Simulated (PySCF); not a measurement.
Compound: C5H5F2NOS.
SMILES: `CC(F)(F)O[C@@]1(C#N)CS1`

Theory: TDDFT CAM-B3LYP/def2-SVPD, vertical, gas phase, core orbitals frozen in the response (PySCF). One conformer (not necessarily the lowest) at the PBE0-D3(BJ)/def2-SVP geometry, without solvent, vibrations or thermal averaging. Torsions of this conformer, `[CH3:1][C:2]([F:3])([F:4])[O:5][C@@:6]1([C:7]#[N:8])[CH2:9][S:10]1`: C1–C2–O5–C6 164°, C2–O5–C6–C7 -88°.

Computed states:

```tsv
state	E (eV)	f
S1	4.65	0.0011
S2	6.44	0.014
S3	6.78	0.0038
S4	6.98	0.056
S5	7.26	0.027
S6	7.47	0.051
```

Each state is given a Gaussian of 0.3 eV full width at half maximum, with ε(max) = 2.175×10⁸ f / Δν̃ (Δν̃ the width in cm⁻¹). The width is an assumption, not a result. The curve ends short of the highest state used, and states not computed would add to its high-energy end.

Task: What does the envelope look like, and where are its maxima?

Result: 
```
λ (nm)  ε (L mol⁻¹ cm⁻¹)
 180.4              3851
 183.7              1392
 187.0               707
 190.2              1083
 193.5              1185
 196.8               649
 200.1               185
 203.4                29
 206.7                 3
 209.9                 0
 213.2                 0
 216.5                 0
 219.8                 0
 223.1                 0
 226.4                 0
 229.6                 0
 232.9                 0
 236.2                 0
 239.5                 0
 242.8                 0
 246.1                 1
 249.3                 4
 252.6                12
 255.9                29
 259.2                55
 262.5                82
 265.8                96
 269.1                92
 272.3                74
 275.6                49
 278.9                27
 282.2                13
 285.5                 5
 288.8                 2
 292.0                 1
 295.3                 0
```

Maxima: 267 nm (4.65 eV), ε about 97, made up of S1 (100%); 192 nm (6.45 eV), ε about 1200, made up of S2 (99%) (ε in L mol⁻¹ cm⁻¹; maxima over ε = 5, shares over 10%). At its high-energy end, 6.87 eV, the curve is still rising (ε about 3800, from S4).

Task: On this curve, what absorbance would a 10⁻⁵ mol/L sample give at 193 nm over a 1 cm path?

Result: 193 nm is 6.424 eV, where ε is about 1200 L mol⁻¹ cm⁻¹, so A = ε c l ≈ 0.012 (Beer–Lambert, with the gas-phase spectrum and the assumed width).

Task: Coming from long wavelengths, where does ε first pass 100 L mol⁻¹ cm⁻¹?

Result: At about 201 nm (6.16 eV), 1.51 eV above S1.

Task: What would ε be at 6.45 eV, the highest of these maxima, with half the width (0.15 eV)?

Result: About 2450 L mol⁻¹ cm⁻¹ against 1240, a factor of about 1.97; a lone state at its own centre would give exactly 2.

Timing: the TDDFT CAM-B3LYP/def2-SVPD run behind this (15 atoms in its input) took 1.8 min of wall time on one thread (processor not recorded).
